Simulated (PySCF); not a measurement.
ammonium with 1 NH3 (H7N2), SMILES N.[NH4+] (of its parts, which are bonded in the computed structure), charge +1, multiplicity 1.

Coordinates come from a PBE0-D3(BJ)/def2-TZVP optimisation. The geometry has at least one imaginary mode, so it is a saddle point at that level.

Two levels are set side by side: TDA-PBE/def2-SVPD (PySCF) and TDA-ωB97X/def2-SVPD (PySCF). Vertical, same geometry. The lowest singlet is HOMO→LUMO 100 % with PBE and HOMO→LUMO 97 % with the other functional; states are paired by order. Differences are taken from unrounded values.

```csv
quantity,TDA-PBE
lowest singlet excitation (eV),7.93
lowest triplet excitation (TDA) (eV),7.61
first bright state (f over 0.05) (eV),7.93
its oscillator strength,0.11
```

Task: These are the TDA-PBE values. What does TDA-ωB97X give? (An estimate is asked for; the answer gives what the named calculation found.)

Result: 
```csv
quantity,TDA-ωB97X,TDA-PBE minus TDA-ωB97X
lowest singlet excitation (eV),9.26,-1.33
lowest triplet excitation (TDA) (eV),8.90,-1.29
first bright state (f over 0.05) (eV),9.26,-1.33
its oscillator strength,0.12,-0.01
```

A lower first singlet is the usual sign of a functional without exact exchange. Differences between two approximate levels are no errors against the true value.

Rough cost on one machine, each run with all the roots and properties that it gave: TDA-ωB97X against TDA-PBE about 3 times.
